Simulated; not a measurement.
A nudged elastic band was laid between two geometries of C2H7ClOSi (12 atoms, charge 0, multiplicity 1).

The calculation used RKS B3LYP-D4/def2-SVP.

```json
{
  "movable images": "7",
  "climbing image": "yes",
  "spring": "5.0 eV/Å²",
  "optimiser": "quadratic models (default)",
  "start path": "through a guess of the saddle point",
  "force threshold": "0.05 eV/Å",
  "iteration limit": "53",
  "end points": "relaxed"
}
```

Initial state:

```xyz
12
Properties=species:S:1:pos:R:3
C -1.968 -0.105 0.501
O -0.818 0.254 -0.245
C 0.380 -0.179 0.253
Si 1.769 0.209 -1.000
Cl 0.845 0.691 1.848
H -2.843 0.255 -0.056
H -2.037 -1.202 0.621
H -1.946 0.364 1.499
H 0.348 -1.240 0.565
H 1.820 1.678 -1.218
H 1.467 -0.491 -2.283
H 3.059 -0.290 -0.451
```

Final state:

```xyz
12
Properties=species:S:1:pos:R:3
C -1.917 -0.365 0.558
O -0.755 0.215 -0.090
C 0.608 -0.418 0.403
Si 1.854 0.000 -0.935
Cl 0.945 0.573 1.907
H -2.810 0.121 0.141
H -1.884 -1.432 0.319
H -1.835 -0.213 1.643
H -0.761 1.191 0.028
H 1.972 1.465 -1.283
H 1.474 -0.718 -2.189
H 3.186 -0.475 -0.467
```

(1) Which bonds break or form, and what moves?

(2) What energy profile does the band end with?

(3) What is the geometry of the highest image?

The band took 44 iterations and of the order of 25 core-minutes.

Results:

(1) Bonds broken: C3–H9. Bonds formed: O2–H9.

(2) The run converged. The highest image is number 6 of 0 to 8, 347.4 kJ/mol above the first end and 20.8 kJ/mol above the last; the last end lies 326.7 kJ/mol above the first. Neighbouring images differ by up to 2.8 eV, so the band resolves the path poorly. A vibrational analysis at the climbing image gives one clearly imaginary mode, 96i cm⁻¹: a first-order saddle point. The orbitals stay closed-shell, which can raise the energy where a bond breaks towards radicals; this wasn't checked here.

| image | path coordinate (Å) | energy (kJ/mol) | C3–H9 (Å) | O2–H9 (Å) |
| --- | --- | --- | --- | --- |
| 0 | 0.00 | 0.0 | 1.11 | 2.06 |
| 1 | 1.22 | 58.3 | 1.10 | 1.87 |
| 2 | 2.45 | 332.7 | 1.81 | 0.99 |
| 3 | 3.67 | 333.9 | 2.20 | 0.97 |
| 4 | 4.90 | 337.1 | 2.26 | 0.97 |
| 5 | 6.13 | 341.8 | 2.27 | 0.97 |
| 6 | 7.36 | 347.4 | 2.37 | 0.97 |
| 7 | 8.18 | 338.6 | 2.23 | 0.98 |
| 8 | 9.01 | 326.7 | 2.15 | 0.98 |

(3) 
```xyz
12
Properties=species:S:1:pos:R:3:forces:R:3
C -1.869 -0.429 0.525 0.00 0.00 0.00
O -0.844 0.513 0.172 0.00 0.00 0.00
C 0.748 -0.098 0.781 0.00 0.00 0.00
Si 1.803 0.027 -0.785 0.00 0.00 0.00
Cl 1.179 1.202 1.923 0.00 0.00 0.00
H -2.843 -0.028 0.204 0.00 0.00 0.00
H -1.673 -1.412 0.072 0.00 0.00 0.00
H -1.832 -0.522 1.616 0.00 0.00 0.00
H -0.857 0.680 -0.785 0.00 0.00 0.00
H 2.076 1.396 -1.347 0.00 0.00 0.00
H 1.086 -0.746 -1.854 0.00 0.00 0.00
H 3.103 -0.637 -0.488 0.00 0.00 0.00
```

Run time: 13 min on 2 threads of Intel(R) Xeon(R) Platinum 8488C (Sapphire Rapids) (shared host), peak memory 0.3 GiB.
